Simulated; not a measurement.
Values are calculated unless marked as measured or tabulated.
The rutherfordium ion Rf3+, 101 electrons, occupied as [Rn] 5f14 7s1 (the NIST ground configuration). Level of theory: scalar-relativistic Kohn-Sham, LB94 model potential, spin-polarised, spherical densities, finite nucleus; open shells are filled with parallel spins first (spin-orbit coupling, left out, can overturn this in heavy ions); Fermi nuclear charge, rms radius 5.95 fm (estimated from 0.836 A^(1/3) + 0.57 fm) (a radial shooting solver on a logarithmic mesh with Libxc functionals).

Unscreened Slater integrals over Kohn-Sham orbitals (eV). They are taken over the spin-up orbitals.

\begin{tabular}{lr}
integral & value \\ \hline
F0(7s,7s) & 9.3786 \\
F0(7s,5f) & 11.814 \\
G3(7s,5f) & 0.69801 \\
F0(7s,6p) & 11.205 \\
G1(7s,6p) & 1.4270 \\
F0(7s,6s) & 11.565 \\
G0(7s,6s) & 0.56140 \\
F0(5f,5f) & 26.618 \\
F2(5f,5f) & 13.310 \\
F4(5f,5f) & 8.7430 \\
F6(5f,5f) & 6.4420 \\
F0(5f,6p) & 19.901 \\
F2(5f,6p) & 8.3817 \\
G2(5f,6p) & 4.8883 \\
G4(5f,6p) & 3.7041 \\
F0(5f,6s) & 23.388 \\
G3(5f,6s) & 6.8621 \\
F0(6p,6p) & 17.241 \\
F2(6p,6p) & 9.4591 \\
F0(6p,6s) & 18.957 \\
G1(6p,6s) & 11.382 \\
F0(6s,6s) & 21.630 \\
\end{tabular}

The run behind this took 36 s of wall time on one thread (processor not recorded).
